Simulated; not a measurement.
```yaml
crystal:
  periodic: [false, false, false]
  atoms:
    - {symbol: Sn, position_ang: [1.065077, -0.124447, 2.139313]}
    - {symbol: Cl, position_ang: [0.718478, 2.193385, 2.247392]}
    - {symbol: Cl, position_ang: [0.426418, -1.053712, 4.189373]}
    - {symbol: Cl, position_ang: [3.356325, -0.499788, 1.846654]}
    - {symbol: Sn, position_ang: [-0.428043, -1.072235, -0.065604]}
    - {symbol: Cl, position_ang: [-2.535958, -1.782425, 0.678471]}
    - {symbol: Cl, position_ang: [0.646858, -2.948081, -0.975240]}
    - {symbol: Sn, position_ang: [-0.765725, 0.870862, -2.087696]}
    - {symbol: Cl, position_ang: [-2.477519, 2.367490, -1.532396]}
    - {symbol: Cl, position_ang: [-1.241667, -0.032323, -4.193326]}
    - {symbol: Cl, position_ang: [1.235754, 2.081265, -2.246951]}
basis:
  gaussian: {orbitals: def2-TZVP}
magnetization: {spin_polarized: true, initial_magnetization: 2}
hamiltonian: {xc: pbe0, dispersion: d4}
scf: {omitted_lower_state_checks: [starts]}
output: {orbitals: {seedname: orbitals}}
```

```sh
$ dft run in.yaml --threads 4 --pin off --events-out ev --progress --plain --max-ram 6963MiB
```

Question: Does this run fit into the memory that it is given?

Answer: No. It has 446 basis functions, and the program plans for 8 GiB where 7 GiB are given.

Cost: the PBE0-D4/def2-TZVP single point behind this (11 atoms in its input) lasted 7 s of wall time on 4 threads of Arm Neoverse V2. The host was shared, so the time is rough. The program was a development build.
